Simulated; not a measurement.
Geometry (Å), basis def2-TZVPD:
```xyz
1

Bi     0.00000     0.00000     0.00000
```

Output of a run of the program:

```
Functional definition: CAM-B3LYP
integrals: 0.01 GiB planned
419 factors; their error is unknown
integrals: 0.04 GiB planned
105 factors; integrals over basis functions are off by at most 4.7e-5 eV
mean field: 0.16 GiB planned
mean field evaluation 1: about -5830.2860 eV, gradient 8.0e0 eV
mean field evaluation 2: about -5830.4408 eV, gradient 4.7e0 eV
mean field evaluation 4: about -5830.4955 eV, gradient 2.7e-2 eV
mean field evaluation 8: about -5830.5780 eV, gradient 6.3e-4 eV
mean field evaluation 16: about -5817.0587 eV, gradient 1.4e1 eV
mean field evaluation 32: about -5830.5780 eV, gradient 1.3e-1 eV
mean field -5830.57798812 eV, -214.2697889557 hartree, gradient 1.6e-5 eV, S^2 2.002108; 2 other end points of the search recorded, 0 dependent functions left out
reference -5830.57806489 eV, -214.2697917768 hartree; 12, 10 occupied and 44, 46 virtual orbitals, 419 factors
Total energy: -5830.57806489 eV, -214.2697917768 hartree
```

Task: Write an input that produces this run.

Result: Several could match; the one computed here: 
Input:
```yaml
crystal:
  periodic: [false, false, false]
  atoms:
    - {symbol: Bi, position_ang: [0.00000000, 0.00000000, 0.00000000]}
basis:
  gaussian:
    orbitals: def2-TZVPD
hamiltonian:
  xc: {name: CAM-B3LYP}
total_charge: 1
magnetization: {spin_polarized: true, initial_magnetization: 2}
scf: {lower_state_search: full}
```
